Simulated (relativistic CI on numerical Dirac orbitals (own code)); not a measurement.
## Energy levels of Ac54+

Computed by Dirac-Coulomb-Breit CI, separate exchange-only KLI orbitals for each configuration, model QED (radiative potential, 1s self-energy scaled to tabulated hydrogen-like ionisation energies), unscaled Slater integrals (own radial code, finite nucleus).

Configurations in the expansion (outside the closed core [Ar] 3d10): 4s²4p⁵, 4s4p⁶, 4s²4p⁴4d, 4s²4p⁴4f, 4s4p⁵4d, 4s4p⁵4f, 4s²4p³4d4f, 4p⁶4d, 4s4p⁴4d², 4p⁶4f, 4s4p⁴4f², 4p⁵4d², 4p⁴4d³, 4p⁴4d²4f. Double excitations out of closed p, d and f shells are left out; levels of such configurations are missing from the list, as are those of other unlisted configurations, and high levels can miss mixing partners.

The lowest level is 4s²4p⁵ ²P°3/2, with 100 % of that term; Hund's rules for 4s²4p⁵ give ²P° with J = 3/2, in agreement.

| No. | Configuration | Term | J | E (eV) | % | Next component (%) | Landé g | jj configuration (%) |
| --- | --- | --- | --- | --- | --- | --- | --- | --- |
| 1 | 4s²4p⁵ | ²P° | 3/2 | 0.000 | 100 |  | 1.326 | 4p3/2^3 (100) |
| 2 | 4s²4p⁴4d | ⁴D | 3/2 | 201.566 | 34 | 33 ²D | 1.182 | 4p3/2^2 4d3/2 (99) |
| 3 | 4s²4p⁴4d | ⁴D | 5/2 | 205.707 | 37 | 24 ²F | 1.177 | 4p3/2^2 4d3/2 (97) |
| 4 | 4s²4p⁴4d | ⁴P | 1/2 | 206.038 | 50 | 27 ²P | 1.713 | 4p3/2^2 4d3/2 (98) |
| 5 | 4s²4p⁴4d | ²F | 7/2 | 208.138 | 36 | 29 ⁴F | 1.107 | 4p3/2^2 4d3/2 (99) |
| 6 | 4s²4p⁴4d | ²D | 3/2 | 220.244 | 65 | 18 ⁴F | 0.832 | 4p3/2^2 4d3/2 (98) |
| 7 | 4s²4p⁵ | ²P° | 1/2 | 253.082 | 99 |  | 0.654 | 4p1/2 4p3/2^4 (99) |
| 8 | 4s²4p⁴4d | ²F | 7/2 | 254.901 | 48 | 42 ⁴D | 1.249 | 4p3/2^2 4d5/2 (99) |
| 9 | 4s²4p⁴4d | ⁴F | 9/2 | 256.579 | 68 | 32 ²G | 1.255 | 4p3/2^2 4d5/2 (100) |
| 10 | 4s²4p⁴4d | ²P | 1/2 | 261.053 | 58 | 22 ²S | 1.194 | 4p3/2^2 4d5/2 (97) |
| 11 | 4s²4p⁴4d | ²D | 5/2 | 273.906 | 54 | 22 ⁴P | 1.210 | 4p3/2^2 4d5/2 (99) |
| 12 | 4s²4p⁴4d | ²P | 3/2 | 281.446 | 40 | 34 ²D | 1.200 | 4p3/2^2 4d5/2 (97) |
| 13 | 4s²4p⁴4d | ²D | 5/2 | 286.263 | 57 | 17 ⁴D | 1.177 | 4p3/2^2 4d5/2 (95) |
| 14 | 4s4p⁶ | ²S | 1/2 | 399.844 | 86 | 6 4s²4p⁴4d ⁴P | 1.997 | 4s (86) |
| 15 | 4s²4p⁴4d | ⁴D | 1/2 | 447.731 | 80 | 15 ²P | 0.185 | 4p1/2 4p3/2^3 4d3/2 (98) |
| 16 | 4s²4p⁴4d | ⁴F | 3/2 | 454.371 | 33 | 32 ⁴D | 0.933 | 4p1/2 4p3/2^3 4d3/2 (97) |
| 17 | 4s²4p⁴4d | ⁴F | 5/2 | 459.177 | 48 | 37 ²F | 0.982 | 4p1/2 4p3/2^3 4d3/2 (99) |
| 18 | 4s²4p⁴4d | ²G | 7/2 | 460.712 | 59 | 25 ²F | 1.002 | 4p1/2 4p3/2^3 4d3/2 (99) |
| 19 | 4s²4p⁴4d | ²D | 5/2 | 483.064 | 49 | 26 ²F | 1.131 | 4p1/2 4p3/2^3 4d3/2 (97) |
| 20 | 4s²4p⁴4d | ²P | 3/2 | 484.025 | 43 | 26 ²D | 1.224 | 4p1/2 4p3/2^3 4d3/2 (96) |
| 21 | 4s²4p⁴4d | ²S | 1/2 | 485.168 | 33 | 30 ²P | 1.766 | 4p1/2 4p3/2^3 4d3/2 (89) |
| 22 | 4s²4p⁴4d | ⁴D | 7/2 | 503.891 | 45 | 38 ⁴F | 1.300 | 4p1/2 4p3/2^3 4d5/2 (99) |
| 23 | 4s²4p⁴4f | ²F° | 5/2 | 505.351 | 42 | 39 ⁴F° | 0.993 | 4p3/2^2 4f5/2 (97) |
| 24 | 4s²4p⁴4f | ²D° | 3/2 | 508.026 | 38 | 35 ⁴D° | 0.860 | 4p3/2^2 4f5/2 (96) |
| 25 | 4s²4p⁴4d | ²P | 3/2 | 508.745 | 50 | 20 ⁴P | 1.290 | 4p1/2 4p3/2^3 4d5/2 (99) |
| 26 | 4s²4p⁴4f | ⁴F° | 7/2 | 509.985 | 42 | 22 ²G° | 1.112 | 4p3/2^2 4f5/2 (87) |
| 27 | 4s²4p⁴4f | ⁴D° | 1/2 | 511.391 | 65 | 33 ²P° | 0.218 | 4p3/2^2 4f5/2 (98) |
| 28 | 4s²4p⁴4d | ²F | 5/2 | 511.623 | 46 | 21 ⁴P | 1.133 | 4p1/2 4p3/2^3 4d5/2 (99) |
| 29 | 4s²4p⁴4d | ²G | 9/2 | 512.416 | 68 | 32 ⁴F | 1.174 | 4p1/2 4p3/2^3 4d5/2 (99) |
| 30 | 4s²4p⁴4f | ²G° | 9/2 | 513.389 | 35 | 30 ⁴G° | 1.076 | 4p3/2^2 4f5/2 (98) |
| 31 | 4s²4p⁴4d | ²D | 5/2 | 515.299 | 53 | 29 ⁴P | 1.256 | 4p1/2 4p3/2^3 4d5/2 (99) |
| 32 | 4s²4p⁴4d | ²F | 7/2 | 520.797 | 74 | 14 ⁴F | 1.145 | 4p1/2 4p3/2^3 4d5/2 (99) |
| 33 | 4s²4p⁴4f | ²F° | 5/2 | 523.776 | 54 | 21 ⁴D° | 0.957 | 4p3/2^2 4f5/2 (81) |
| 34 | 4s²4p⁴4f | ²G° | 9/2 | 524.157 | 49 | 40 ⁴F° | 1.189 | 4p3/2^2 4f7/2 (98) |
| 35 | 4s²4p⁴4f | ⁴G° | 11/2 | 526.196 | 67 | 33 ²H° | 1.207 | 4p3/2^2 4f7/2 (100) |
| 36 | 4s²4p⁴4f | ²D° | 3/2 | 529.678 | 46 | 31 ²P° | 1.037 | 4p3/2^2 4f7/2 (97) |
| 37 | 4s²4p⁴4f | ²F° | 7/2 | 534.211 | 60 | 19 ²G° | 1.109 | 4p3/2^2 4f7/2 (88) |
| 38 | 4s²4p⁴4f | ²D° | 5/2 | 537.665 | 45 | 35 ²F° | 1.034 | 4p3/2^2 4f7/2 (81) |
| 39 | 4s²4p⁴4d | ²D | 3/2 | 541.884 | 64 | 15 ²P | 0.871 | 4p1/2 4p3/2^3 4d5/2 (94) |
| 40 | 4s²4p⁴4f | ²F° | 7/2 | 542.028 | 60 | 19 ⁴D° | 1.147 | 4p3/2^2 4f7/2 (99) |
| 41 | 4s²4p⁴4d | ²P | 1/2 | 548.058 | 66 | 30 ²S | 1.100 | 4p1/2 4p3/2^3 4d5/2 (94) |
| 42 | 4s4p⁵4d | ⁴P° | 1/2 | 601.645 | 90 | 8 ⁴D° | 2.407 | 4s 4p3/2^3 4d3/2 (98) |
| 43 | 4s4p⁵4d | ⁴P° | 3/2 | 609.034 | 56 | 34 ⁴D° | 1.458 | 4s 4p3/2^3 4d3/2 (95) |
| 44 | 4s4p⁵4d | ⁴D° | 5/2 | 614.753 | 43 | 26 ⁴F° | 1.238 | 4s 4p3/2^3 4d3/2 (97) |
| 45 | 4s4p⁵4d | ⁴F° | 7/2 | 615.627 | 48 | 41 ²F° | 1.205 | 4s 4p3/2^3 4d3/2 (97) |
| 46 | 4s4p⁵4d | ²P° | 1/2 | 633.315 | 68 | 29 ⁴D° | 0.459 | 4s 4p3/2^3 4d3/2 (97) |
| 47 | 4s4p⁵4d | ²F° | 5/2 | 634.499 | 60 | 16 ⁴F° | 0.979 | 4s 4p3/2^3 4d3/2 (96) |
| 48 | 4s4p⁵4d | ²D° | 3/2 | 635.003 | 50 | 20 ⁴F° | 0.888 | 4s 4p3/2^3 4d3/2 (94) |
| 49 | 4s4p⁵4d | ⁴F° | 9/2 | 656.408 | 98 | 1 4s²4p⁴4f ²G° | 1.322 | 4s 4p3/2^3 4d5/2 (98) |
| 50 | 4s4p⁵4d | ²D° | 5/2 | 665.293 | 51 | 36 ⁴P° | 1.326 | 4s 4p3/2^3 4d5/2 (96) |
| 51 | 4s4p⁵4d | ⁴D° | 7/2 | 668.620 | 60 | 34 ²F° | 1.311 | 4s 4p3/2^3 4d5/2 (98) |
| 52 | 4s4p⁵4d | ²D° | 3/2 | 677.376 | 51 | 38 ²P° | 1.050 | 4s 4p3/2^3 4d5/2 (96) |
| 53 | 4s4p⁵4d | ²F° | 7/2 | 685.178 | 73 | 18 ⁴F° | 1.175 | 4s 4p3/2^3 4d5/2 (98) |
| 54 | 4s4p⁵4d | ²D° | 5/2 | 690.929 | 56 | 27 ²F° | 1.127 | 4s 4p3/2^3 4d5/2 (98) |
| 55 | 4s4p⁵4d | ²P° | 1/2 | 698.734 | 70 | 23 ⁴D° | 0.621 | 4s 4p3/2^3 4d5/2 (96) |
| 56 | 4s4p⁵4d | ²P° | 3/2 | 705.343 | 56 | 16 ⁴D° | 1.265 | 4s 4p3/2^3 4d5/2 (91) |
| 57 | 4s²4p³4d4f | ⁴I | 9/2 | 707.614 | 30 | 27 ²H | 0.899 | 4p3/2 4d3/2 4f5/2 (98) |
| 58 | 4s²4p³4d4f | ⁴H | 7/2 | 709.441 | 30 | 25 ²G | 0.879 | 4p3/2 4d3/2 4f5/2 (97) |
| 59 | 4s²4p³4d4f | ⁴D | 1/2 | 715.264 | 43 | 31 ²P | 0.320 | 4p3/2 4d3/2 4f5/2 (97) |
| 60 | 4s²4p³4d4f | ⁴F | 3/2 | 715.328 | 25 | 24 ²D | 0.915 | 4p3/2 4d3/2 4f5/2 (96) |
| 61 | 4s²4p³4d4f | ⁴G | 5/2 | 715.705 | 46 | 20 ²F | 0.638 | 4p3/2 4d3/2 4f5/2 (99) |
| 62 | 4s²4p³4d4f | ²F | 5/2 | 715.872 | 22 | 21 ⁴G | 0.966 | 4p3/2 4d3/2 4f5/2 (96) |
| 63 | 4s²4p³4d4f | ²I | 11/2 | 716.420 | 21 | 19 ⁴I | 1.005 | 4p3/2 4d3/2 4f5/2 (91) |
| 64 | 4s²4p³4d4f | ²G | 7/2 | 718.972 | 22 | 18 ⁴H | 1.002 | 4p3/2 4d3/2 4f5/2 (93) |
| 65 | 4s²4p³4d4f | ⁴G | 7/2 | 723.007 | 25 | 19 ⁴H | 0.981 | 4p3/2 4d3/2 4f5/2 (83) |
| 66 | 4s²4p³4d4f | ⁴G | 5/2 | 724.006 | 28 | 22 ²F | 0.883 | 4p3/2 4d3/2 4f5/2 (94) |
| 67 | 4s²4p³4d4f | ⁴F | 3/2 | 725.741 | 40 | 21 ²D | 0.606 | 4p3/2 4d3/2 4f5/2 (91) |
| 68 | 4s²4p³4d4f | ⁴G | 9/2 | 727.424 | 17 | 17 ²H | 1.066 | 4p3/2 4d3/2 4f5/2 (73) |
| 69 | 4s²4p³4d4f | ²D | 3/2 | 731.813 | 21 | 19 ⁴D | 1.050 | 4p3/2 4d3/2 4f5/2 (89) |
| 70 | 4s²4p⁴4d | ²D | 3/2 | 732.252 | 50 | 25 ⁴F | 0.807 | 4p3/2^4 4d3/2 (96) |

Energies count from the lowest computed level; ° marks odd parity. Filled j subshells are mostly left out of the jj labels.

The mean weight of the leading LS term, summed over parents, in these 70 levels is 51 %, and that of the leading jj configuration (from the same eigenvectors) 95 %, so jj coupling describes them better and the LS labels are nominal.

At this charge energies of transitions that change n are usually good to better than 1 %, and those within a shell (Δn = 0) to a few per cent.

LS names give the leading component of a level, which can be under half, so a name can repeat, a term be missing and a line seem to break the LS rules.

The run behind this needed 1.4 s on one thread of Arm Neoverse V2. The host was shared with other jobs.
